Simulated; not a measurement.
The numbers below are computed, except where a source is named.
Question: These are the eigenvalues of the occupied orbitals of an atom or ion with whole-number occupations (eV). Code: a radial shooting solver on a logarithmic mesh with Libxc functionals. Model: scalar-relativistic Kohn-Sham, LDA (Slater exchange, VWN5 correlation), spin-polarised, spherical densities, finite nucleus; Fermi nuclear charge, rms radius of each element as measured or else 0.836 A^(1/3) + 0.57 fm.

| orbital | eigenvalue |
|---|---|
| 1s up | -155936.0 |
| 1s down | -155902.3 |
| 2s up | -39420.15 |
| 2s down | -39359.16 |
| 2p up | -34128.42 |

Which element is it, and in what charge state? The configuration may be excited. Open shells, if any, are filled with parallel spins first.

Answer: Z = 100, fermium, charge +95: Fm95+ in [He] 2s2 2p1. The list shows which subshells hold electrons but not how many an open one holds; the 1s level, -5730.5 hartree, gives Z - s = 107.1 by -(Z - s)^2/2, which with screening and relativity narrows Z to a few neighbours, and the depths of the outer levels then fix element, charge and occupations together.

The run behind this took 0.06 s (wall time) on one thread (processor not recorded).
